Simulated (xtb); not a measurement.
C₃H₆O₃, charge +1, doublet, at a GFN2-xTB geometry (a state made from the parent by changing its charge; the spin is typed, not shown lowest).

xtb was given this input:
```
$ xtb mol.xyz --gfn 2 --chrg 1 --uhf 1 --gbsa thf --json

# file mol.xyz
12

C      2.33990284     0.02941715     0.04714782
O      1.11216935    -0.60569716     0.10534410
C     -0.00671483     0.13926615    -0.00330295
O     -0.06143048     1.31624464    -0.13731401
O     -1.05132864    -0.71099538     0.06388079
C     -2.33179128    -0.19795587    -0.04238492
H      2.26312269     1.10441975     0.25431409
H      3.01653695    -0.51791024     0.72250393
H      2.79796639    -0.10367015    -0.95399907
H     -2.97741664    -0.80963810     0.60763016
H     -2.73616646    -0.37301837    -1.06006040
H     -2.36770513     0.87903570     0.16556455
```

### Question
What does this run give for the total energy, partial charges in atom order?

### Answer

total energy: -21.2312 Eh
partial charges in atom order: C1 -0.03, O2 -0.14, C3 0.48, O4 -0.37, O5 -0.14, C6 -0.03, H7 0.16, H8 0.22, H9 0.24, H10 0.22, H11 0.24, H12 0.16
